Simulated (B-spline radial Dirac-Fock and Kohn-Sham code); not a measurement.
Model: Dirac-Fock (average of configuration) total-energy differences with a finite nucleus, the Breit interaction including its frequency dependence, and self-energy and vacuum-polarisation corrections. Program: a B-spline atomic structure program. Free atoms and ions in their tabulated ground configurations, energies from the vacuum level.

**Question.** Order these levels by binding energy, lowest first.
A. Mo⁵⁺ 4d
B. Cm⁴⁺ 6p1/2
C. Ru⁵⁺ 4s
D. Al 2s
E. Se⁵⁺ 3d3/2
F. Eu⁺ 4d3/2

**Answer.** A (67.52 eV), B (78.95 eV), D (128.0 eV), E (135.3 eV), F (155.7 eV), C (160.2 eV).

**Question.** Order these levels by binding energy, lowest first.
A. Gd⁷⁺ 5p
B. La⁴⁺ 4d5/2
C. U²⁺ 5p3/2
D. Bi⁷⁺ 4f7/2
E. I³⁺ 4p3/2
F. Bk⁶⁺ 5d5/2

**Answer.** A (118.9 eV), B (151.8 eV), E (176.5 eV), F (214.6 eV), C (221.9 eV), D (263.8 eV).

Values without a named source are computed, but for edge energies of neutral atoms, which are taken from tables.
